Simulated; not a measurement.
Basis-set series for C$_{3}$H$_{12}$FN$_{3}$Ti, SMILES `C[NH][Ti]([F])([NH]C)[NH]C`. Total charge 0; spin multiplicity 1. The geometry is a stationary point of PBE0-D4/def2-TZVP. It is one conformer, not always the lowest.

```xyz
20

C     0.294   -1.708   -1.966
N     0.713   -0.794   -0.928
Ti   -0.394    0.537   -0.192
F    -1.331    1.406   -1.454
N    -1.521   -0.312    1.051
C    -1.521   -1.624    1.652
N     0.743    1.686    0.769
C     1.569    2.693    0.142
H     0.865   -1.579   -2.894
H    -0.759   -1.539   -2.214
H     0.386   -2.756   -1.656
H     1.690   -0.888   -0.689
H    -2.358    0.210    1.292
H    -0.634   -2.171    1.330
H    -1.499   -1.574    2.748
H    -2.400   -2.214    1.365
H     0.773    1.722    1.777
H     2.633    2.555    0.371
H     1.466    2.640   -0.946
H     1.288    3.711    0.440
```

```
functional       basis  functions  energy (Eh)  HOMO (eV)  LUMO (eV)
   PBE0-D4  def2-TZVPP        449  -1234.79939      -6.53      -0.75
   PBE0-D4  def2-QZVPP        852  -1234.83748      -6.55      -0.79
   ωB97M-V  def2-TZVPP        449  -1235.19506      -8.85       1.24
   ωB97M-V  def2-QZVPP        852  -1235.23102      -8.87       0.60
```

**Question.** Give the rows for def2-SVP. (Estimate.)

**Answer.** Computed: 
| functional | basis | functions | energy (Eh) | HOMO (eV) | LUMO (eV) |
| --- | --- | --- | --- | --- | --- |
| PBE0-D4 | def2-SVP | 189 | -1234.24003 | -6.33 | -0.59 |
| ωB97M-V | def2-SVP | 189 | -1234.61822 | -8.64 | 1.14 |

Positive LUMOs are unbound and depend on the basis. Scalar relativity is left out up to krypton.

Wall-clock times of runs on this molecule (20 atoms): PBE0-D4/def2-TZVPP single point, 2.4 s on one NVIDIA H100 GPU, with 4 threads; wB97M-V/def2-TZVPP single point, 4.1 s on one NVIDIA H100 GPU, with 4 threads; wB97M-V/def2-QZVPP single point, 7.5 s on one NVIDIA H100 GPU, with 4 threads; wB97M-V/def2-SVP single point, 15 s on 4 threads. The processor was AMD EPYC 7R13. The hosts and some GPUs were shared with other jobs. The program was a development build.
